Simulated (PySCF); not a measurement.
PySCF input (TPSS/def2-TZVPD):

```python
from pyscf import gto, scf, dft

mol = gto.M(
    atom='''
    C    -1.16979933   -0.02795748    0.30417577
    Si    0.57568461    0.01092575   -0.22556764
    H    -1.80015384    0.85093633    0.15655899
    H    -1.73943850   -0.95568380    0.22400751
    H     1.28893734   -1.11663320    0.52008273
    H     1.20986652    1.23616507    0.43224315
    ''',
    basis='def2-tzvpd',
    charge=-1,
    spin=1,
    verbose=4,
)

mf = dft.UKS(mol, xc='tpss').density_fit(auxbasis='def2-universal-jkfit')
mf.grids.level = 3
mf.conv_tol = 1e-9
mf.max_cycle = 100
mf.max_memory = 1500
mf.kernel()
if not mf.converged:
    mf = mf.newton()
    mf.kernel(mf.make_rdm1())
for _ in range(2):
    mo, _, stable, _ = mf.stability(return_status=True)
    if stable:
        break
    mf.kernel(mf.make_rdm1(mo, mf.mo_occ))
mf.analyze()
```

End of the output:

```
Extra cycle  E= -330.00339258582  delta_E= -2.05e-11  |g|= 5.81e-06  |ddm|= 2.52e-05
converged SCF energy = -330.00339258582  <S^2> = 0.75974443  2S+1 = 2.0097208
uhf_internal: lowest eigs of H = [0.15124689 0.16485292 0.19118877]
<class 'pyscf.df.df_jk.DFUKS'> wavefunction is stable in the internal stability analysis
**** SCF Summaries ****
Total Energy =                        -330.003392585820450
Nuclear Repulsion Energy =              49.193993297119221
One-electron Energy =                 -557.829830620421717
Two-electron Energy =                  178.632444737482075
Two-electron Coulomb Energy =          206.632294879763407
DFT Exchange-Correlation Energy =      -27.999850142281339
HOMO-LUMO gap [eV] =                     1.322200330502566
**** MO energy ****
                             alpha | beta                alpha | beta
MO #1   energy= -65.4350090136614  | -65.434187040094   occ= 1 | 1
MO #2   energy= -9.76212143711653  | -9.75405370915812  occ= 1 | 1
MO #3   energy= -4.87042532200569  | -4.86954429670819  occ= 1 | 1
MO #4   energy= -3.2452925612597   | -3.24479801110104  occ= 1 | 1
MO #5   energy= -3.2442931858699   | -3.24332220182069  occ= 1 | 1
MO #6   energy= -3.24355485293511  | -3.24158545770324  occ= 1 | 1
MO #7   energy= -0.406874652878699 | -0.390151032517771 occ= 1 | 1
MO #8   energy= -0.240359127379509 | -0.233384142989589 occ= 1 | 1
MO #9   energy= -0.166730909195564 | -0.163277079339611 occ= 1 | 1
MO #10  energy= -0.0885693703216909 | -0.0830243297905676 occ= 1 | 1
MO #11  energy= -0.0881041285340035 | -0.0827175300552226 occ= 1 | 1
MO #12  energy= -0.0131174786798312 | 0.0195670803106225 occ= 1 | 1
MO #13  energy= 0.0691658910057242 | 0.117755857335656  occ= 1 | 0
MO #14  energy= 0.151631601241405  | 0.156093686857951  occ= 0 | 0
MO #15  energy= 0.157904817770449  | 0.163333731950932  occ= 0 | 0
MO #16  energy= 0.196310318266316  | 0.203430494101963  occ= 0 | 0
MO #17  energy= 0.20833520941582   | 0.212119974689672  occ= 0 | 0
MO #18  energy= 0.210514657142458  | 0.213030198018651  occ= 0 | 0
MO #19  energy= 0.220804782684414  | 0.225734198948911  occ= 0 | 0
MO #20  energy= 0.234770837191159  | 0.238843910030498  occ= 0 | 0
MO #21  energy= 0.2431381163002    | 0.250918018894627  occ= 0 | 0
MO #22  energy= 0.252081990247932  | 0.264005780883085  occ= 0 | 0
MO #23  energy= 0.262212106058218  | 0.264030142587072  occ= 0 | 0
MO #24  energy= 0.290399058822474  | 0.296287455572956  occ= 0 | 0
MO #25  energy= 0.309238591966794  | 0.318018004106432  occ= 0 | 0
MO #26  energy= 0.31717471178926   | 0.322039648343018  occ= 0 | 0
MO #27  energy= 0.321541411313488  | 0.327381638244368  occ= 0 | 0
MO #28  energy= 0.336898083625353  | 0.344191958871839  occ= 0 | 0
MO #29  energy= 0.340034950660737  | 0.347822637931428  occ= 0 | 0
MO #30  energy= 0.360334007256973  | 0.365486465615262  occ= 0 | 0
MO #31  energy= 0.397071939520652  | 0.400373066763258  occ= 0 | 0
MO #32  energy= 0.39760124177615   | 0.403854574809178  occ= 0 | 0
MO #33  energy= 0.412984166615255  | 0.419731540751569  occ= 0 | 0
MO #34  energy= 0.417071587150507  | 0.424505014334226  occ= 0 | 0
MO #35  energy= 0.418505270840798  | 0.42837351301056   occ= 0 | 0
MO #36  energy= 0.436493008371101  | 0.438159110751838  occ= 0 | 0
MO #37  energy= 0.449082212088253  | 0.453307948312182  occ= 0 | 0
MO #38  energy= 0.463535772229717  | 0.468466127191504  occ= 0 | 0
MO #39  energy= 0.486980049299419  | 0.491170311088818  occ= 0 | 0
MO #40  energy= 0.503377478590429  | 0.507350429361239  occ= 0 | 0
MO #41  energy= 0.50862175917767   | 0.515688487529318  occ= 0 | 0
MO #42  energy= 0.523410876177216  | 0.532551185637936  occ= 0 | 0
MO #43  energy= 0.544290791110312  | 0.548506359959091  occ= 0 | 0
MO #44  energy= 0.596772914469445  | 0.601709828608336  occ= 0 | 0
MO #45  energy= 0.604062029594914  | 0.619448604040169  occ= 0 | 0
MO #46  energy= 0.616071584061337  | 0.620600743765645  occ= 0 | 0
MO #47  energy= 0.616173980089642  | 0.626966992511858  occ= 0 | 0
MO #48  energy= 0.62163519276799   | 0.631748439281749  occ= 0 | 0
MO #49  energy= 0.622997706936582  | 0.639961748258498  occ= 0 | 0
MO #50  energy= 0.6514477077672    | 0.656256279979038  occ= 0 | 0
MO #51  energy= 0.667011365432842  | 0.673169468527569  occ= 0 | 0
MO #52  energy= 0.723653079179455  | 0.733267599986684  occ= 0 | 0
MO #53  energy= 0.731517017027617  | 0.740577865153124  occ= 0 | 0
MO #54  energy= 0.745156624847906  | 0.758813453642884  occ= 0 | 0
MO #55  energy= 0.765746049596408  | 0.769166993720317  occ= 0 | 0
MO #56  energy= 0.828769072984166  | 0.841461235669465  occ= 0 | 0
MO #57  energy= 0.852131097523351  | 0.858646821926894  occ= 0 | 0
MO #58  energy= 0.865790056276624  | 0.875870746261393  occ= 0 | 0
MO #59  energy= 0.868417209976496  | 0.878612274512134  occ= 0 | 0
MO #60  energy= 1.01747233452259   | 1.03722445984033   occ= 0 | 0
MO #61  energy= 1.0535362044016    | 1.06936414338014   occ= 0 | 0
MO #62  energy= 1.14874424109717   | 1.16114008288343   occ= 0 | 0
MO #63  energy= 1.17875489032041   | 1.18667676033927   occ= 0 | 0
MO #64  energy= 1.19392158968452   | 1.20782270191262   occ= 0 | 0
MO #65  energy= 1.24848199735427   | 1.25927394405722   occ= 0 | 0
MO #66  energy= 1.29986057490224   | 1.30669123431045   occ= 0 | 0
MO #67  energy= 1.32097940646572   | 1.32771953060689   occ= 0 | 0
MO #68  energy= 1.34368222864739   | 1.35536318328106   occ= 0 | 0
MO #69  energy= 1.37508905637959   | 1.3860863523624    occ= 0 | 0
MO #70  energy= 1.38544399641325   | 1.39376998936423   occ= 0 | 0
MO #71  energy= 1.4194849338458    | 1.43345880058165   occ= 0 | 0
MO #72  energy= 1.44502018559494   | 1.45744437924775   occ= 0 | 0
MO #73  energy= 1.46553447674632   | 1.47290543519036   occ= 0 | 0
MO #74  energy= 1.51507751570696   | 1.52976883231878   occ= 0 | 0
MO #75  energy= 1.60103296853234   | 1.61658268539781   occ= 0 | 0
MO #76  energy= 1.63309597190625   | 1.64242750882396   occ= 0 | 0
MO #77  energy= 1.68083346379356   | 1.68946853336834   occ= 0 | 0
MO #78  energy= 1.72970302309917   | 1.73664579277289   occ= 0 | 0
MO #79  energy= 1.84915209298224   | 1.87462738775247   occ= 0 | 0
MO #80  energy= 1.9065857102069    | 1.91992042427509   occ= 0 | 0
MO #81  energy= 1.92647418857902   | 1.9449749688631    occ= 0 | 0
MO #82  energy= 1.9469118040006    | 1.95967086822166   occ= 0 | 0
MO #83  energy= 2.03093595323741   | 2.04557562812789   occ= 0 | 0
MO #84  energy= 2.11292900883382   | 2.12386289400755   occ= 0 | 0
MO #85  energy= 2.11776216340323   | 2.13148656403881   occ= 0 | 0
MO #86  energy= 2.13611064883051   | 2.15758631636178   occ= 0 | 0
MO #87  energy= 2.17460252390281   | 2.18730651132324   occ= 0 | 0
MO #88  energy= 2.23753973383262   | 2.25052777592244   occ= 0 | 0
MO #89  energy= 2.28789862580749   | 2.30356192433961   occ= 0 | 0
MO #90  energy= 2.4080086991495    | 2.42189285750699   occ= 0 | 0
MO #91  energy= 2.51138013702386   | 2.5306035070824    occ= 0 | 0
MO #92  energy= 2.58389175110002   | 2.59521298533188   occ= 0 | 0
MO #93  energy= 2.65055717577069   | 2.66675429701049   occ= 0 | 0
MO #94  energy= 2.66090938187144   | 2.68304150003961   occ= 0 | 0
MO #95  energy= 2.7582871874384    | 2.77204229587391   occ= 0 | 0
MO #96  energy= 2.89669861085967   | 2.91514021636522   occ= 0 | 0
MO #97  energy= 2.94838648539591   | 2.97324276114542   occ= 0 | 0
MO #98  energy= 3.0801286961539    | 3.10124564211136   occ= 0 | 0
MO #99  energy= 3.18478837479524   | 3.20468078529919   occ= 0 | 0
MO #100 energy= 3.23190772995338   | 3.26421606446708   occ= 0 | 0
MO #101 energy= 3.30948883050605   | 3.34693170366525   occ= 0 | 0
MO #102 energy= 3.31204358535203   | 3.35660375147738   occ= 0 | 0
MO #103 energy= 3.38240236440365   | 3.41204135497528   occ= 0 | 0
MO #104 energy= 3.45680580828898   | 3.48365915971484   occ= 0 | 0
[...]
```
